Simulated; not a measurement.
Trend from V3+ to Db3+: ionisation energy by Delta-SCF between NIST ground configurations, and size. All-electron calculation, Dirac Kohn-Sham, PBE, spin-unpolarised, spherical densities, point nucleus; open shells are shared between the two j in proportion to 2j + 1. Program: a radial shooting solver on a logarithmic mesh with Libxc functionals.

species  configuration  IE (eV)  NIST (eV)    kind  outermost  <r> outermost (bohr)  r at 0.001 e/bohr^3 (bohr)
V3+           [Ar] 3d2   45.872     46.709    exp.      3d5/2                  1.18                        2.80
Nb3+          [Kr] 4d2   36.901      37.61    exp.      4d5/2                  1.72                        3.30
Ta3+     [Xe] 4f14 5d2   35.017         35  theory      5d5/2                  1.86                        3.40
Db3+     [Rn] 5f14 6d2   32.572         33  theory      6d5/2                  2.12                        3.61

Reference values: NIST Atomic Spectra Database (exp. = measured, semi-emp. = semi-empirical, theory = theoretical value adopted there). Spin polarisation and multiplet splitting are left out, so open shells lie too high by an amount that depends on their filling. Sharing an open shell by 2j + 1 raises it above the true ground level by a part of the spin-orbit splitting, which enters the differences from NIST.

Beside tabulated values, note that spin-unpolarised runs miss the spin-polarisation part of the exchange energy of open shells.

Time and hardware: 8 timed runs behind this took 0.11 to 0.31 s of wall time each (median 0.2 s), on one thread (processor not recorded).
